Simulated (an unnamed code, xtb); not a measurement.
One start relaxed at several levels (xtb for GFN2-xTB, else the unnamed code in def2-TZVP; the unnamed code runs unrestricted): FH4O2Si2, drawn as O[Si](O)(F)[SiH2].

```xyz
9

O      1.3267    -1.1959     0.6753
F      0.5331     1.2443     1.7400
O     -1.3947    -0.5255     0.8050
Si     0.3215     1.0259    -1.4593
Si     0.1907     0.0863     0.5629
H      1.0302    -1.8544    -0.0024
H     -1.3768    -0.9136     1.7158
H      0.0269     0.0141    -2.4847
H     -0.6578     2.1187    -1.5527
```
Charge 0, spin multiplicity 2.

Bonds are judged by distance (1.2 times the sum of covalent radii, 1.32 for bridging hydrogen, 1.5 where pieces are held stiffly; atoms across a flat four-ring of two O, N, S or halogen bridges, and doubly bridged s-block atoms, are not joined).

The multiplicity alone is fixed; the levels may sit in different spatial states.

| level | first stationary point | lowering from it (kcal/mol) | final structure | point group | F–Si bonds (Å) | O–Si bonds (Å) | Si–Si bonds (Å) | lowest mode (cm⁻¹) | rough cost (core-s, shared machine) |
|---|---|---|---|---|---|---|---|---|---|
| GFN2-xTB | minimum | 0.0 | same bonds | C1 | 1.612 | 1.626 to 1.627 | 2.256 | 50 | - |
| PBE | minimum | 0.0 | same bonds | C1 | 1.611 | 1.650 to 1.657 | 2.331 | 81 | 600 |
| B3LYP (VWN5) | minimum | 0.0 | same bonds | C1 | 1.600 | 1.638 to 1.640 | 2.331 | 61 | 500 |

GFN2-xTB: Another start of this set ends 42.6 kcal/mol lower at this level (O[Si@@H](F)O[SiH2]; C1).
GFN2-xTB: This xTB method has no spin polarisation; the multiplicity only sets the occupations.
PBE: Another start of this set ends 18.3 kcal/mol lower at this level (O[Si@@H](F)O[SiH2]; C1).
PBE, B3LYP (VWN5): At the end point <S²> = 0.75.
B3LYP (VWN5): Another start of this set ends 25.0 kcal/mol lower at this level (O[Si@@H](F)O[SiH2]; C1).
